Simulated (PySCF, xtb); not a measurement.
C5H4F2O, SMILES C=C1OC=C(F)[C@H]1F.

Geometry optimised at PBE-D3(BJ)/def2-SVP. The structure was generated by enumeration; whether it is a known compound was not checked. One conformer was computed; it need not be the lowest.

Method: C-PCM-ωB97X/def2-SVP (PySCF).

The values are the electrostatic part of the solvation free energy, E(continuum) − E(gas) at the gas-phase geometry, in a cavity of scaled van der Waals radii (PySCF's table); cavitation and dispersion terms are not included. In vacuum the orbital gap is 10.21 eV. The dipole moment in vacuum is 1.72 D.

Computed values in water (ε = 78.36), 1-octanol (ε = 9.86), acetonitrile (ε = 35.69):
```json
[
 {"solvent": "water", "ε": "78.36", "ΔG(elec) (kcal/mol)": "-4.7", "dipole (D)": "2.11", "gap (eV)": "10.27"},
 {"solvent": "1-octanol", "ε": "9.86", "ΔG(elec) (kcal/mol)": "-4.2", "dipole (D)": "2.07", "gap (eV)": "10.27"},
 {"solvent": "acetonitrile", "ε": "35.69", "ΔG(elec) (kcal/mol)": "-4.6", "dipole (D)": "2.11", "gap (eV)": "10.27"}
]
```

For comparison, GFN2-xTB/ALPB(water) (xtb, at the GFN2-xTB geometry, all terms of that model) gives -2.9 kcal/mol.
